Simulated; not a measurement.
One change: `O[SiH2]S[Si](O)(O)O` becomes `CO[Si](O)(O)O`.

PBE0-D4/def2-TZVP geometries, multiplicity 1. Each molecule was computed in one conformer, which needn't be the lowest.

| property | `O[SiH2]S[Si](O)(O)O` |
| --- | --- |
| size of the dipole moment (PBE/def2-TZVPP) / D | 1.13 |
| HOMO energy (PBE/def2-TZVPP) / eV | -6.30 |
| HOMO energy (PBE0/def2-TZVPP) / eV | -7.57 |
| HOMO–LUMO gap (B3LYP/def2-TZVPP) / eV | 7.02 |
| HOMO–LUMO gap (PBE/def2-TZVPP) / eV | 5.35 |
| LUMO energy (PBE/def2-TZVPP) / eV | -0.95 |

**Question.** Give the same properties after the change, and the shifts. (Estimate.)

**Answer.** The program gave:
| property | `CO[Si](O)(O)O` | shift |
| --- | --- | --- |
| size of the dipole moment (PBE/def2-TZVPP) / D | 0.25 | -0.88 |
| HOMO energy (PBE/def2-TZVPP) / eV | -6.64 | -0.34 |
| HOMO energy (PBE0/def2-TZVPP) / eV | -8.29 | -0.72 |
| HOMO–LUMO gap (B3LYP/def2-TZVPP) / eV | 8.09 | 1.07 |
| HOMO–LUMO gap (PBE/def2-TZVPP) / eV | 6.18 | 0.83 |
| LUMO energy (PBE/def2-TZVPP) / eV | -0.46 | 0.49 |

With PBE0 the HOMO falls by 0.72 eV and the LUMO rises by 0.52 eV, so the gap widens by about 1.24 eV. PBE moves the HOMO by -0.34 eV and ωB97M-V by -0.98 eV. Dipoles are sizes alone; their direction can turn.

B3LYP here is the variant with VWN-RPA as its local correlation; programs differ in this.

Positive LUMOs are unbound, so they and the gaps depend on the basis.

Wall times of runs on species here (12 to 13 atoms): PBE0-D4/def2-TZVPP single point (2 runs), 2.6 to 3.4 s each on 2 to 4 threads, plus one NVIDIA H100 GPU for one of the runs; PBE0-D4/def2-TZVP vibrational analysis, 3.2 min on 4 threads. They ran on AMD EPYC 7R13 or Arm Neoverse V2. The hosts and some GPUs were shared, and the program was a development build.
